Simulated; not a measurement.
Species: Db+. Configuration: [Rn] 5f14 6d2 7s2 (the NIST ground configuration).

All-electron calculation, scalar-relativistic Kohn-Sham, r2SCAN, spin-unpolarised, spherical densities, finite nucleus; meta-GGA in the generalised Kohn-Sham scheme; Fermi nuclear charge, rms radius 5.96 fm (estimated from 0.836 A^(1/3) + 0.57 fm). Program: a radial shooting solver on a logarithmic mesh with Libxc functionals.

Energy parts (hartree):
| part | energy |
|---|---|
| total | -39452.8630 |
| kinetic | 49661.6837 |
| electron-nucleus | -102830.2750 |
| Hartree | 14318.6657 |
| exchange-correlation | -602.9374 |

Orbitals (lengths in bohr, moments of r in powers of bohr; <r^-3> diverges for s and p1/2):
orbital,occ.,eigenvalue (hartree),<r^-3>,<r>,<r^2>
1s,2,-5946.192,-,0.01105,0.0001756
2s,2,-1175.338,-,0.04633,0.002574
2p,6,-921.1114,85420,0.04520,0.002515
3s,2,-309.8365,-,0.1202,0.01659
3p,6,-241.0921,21900,0.1278,0.01900
3d,10,-193.3116,2101,0.1173,0.01608
4s,2,-85.54444,-,0.2571,0.07460
4p,6,-63.17868,6172,0.2832,0.09102
4d,10,-44.88029,553.7,0.2925,0.09830
4f,14,-27.01519,128.7,0.2806,0.09110
5s,2,-20.78926,-,0.5173,0.2990
5p,6,-13.55837,1638,0.5904,0.3911
5d,10,-7.11866,126.5,0.6751,0.5171
5f,14,-1.21030,18.10,0.8962,0.9588
6s,2,-3.46696,-,1.113,1.384
6p,6,-1.71666,267.3,1.407,2.230
6d,2,-0.38987,8.964,2.276,6.073
7s,2,-0.49713,-,2.911,9.494

The highest occupied level is 6d at -10.609 eV. For comparison, the ionisation energy in NIST's Atomic Spectra Database is 14 eV (theoretical). In exact Kohn-Sham theory the highest level is minus the ionisation energy, but local and semilocal functionals leave it too shallow, through self-interaction and a potential that decays too fast; potentials with the right tail come closer. The density falls to 0.001 e/bohr^3 at r = 4.52 bohr.

Beside tabulated values, note that spin-unpolarised runs miss the spin-polarisation part of the exchange energy of open shells, and scalar-relativistic runs lack spin-orbit coupling.

The calculation behind this took 0.14 s (wall time) on one thread (processor not recorded).
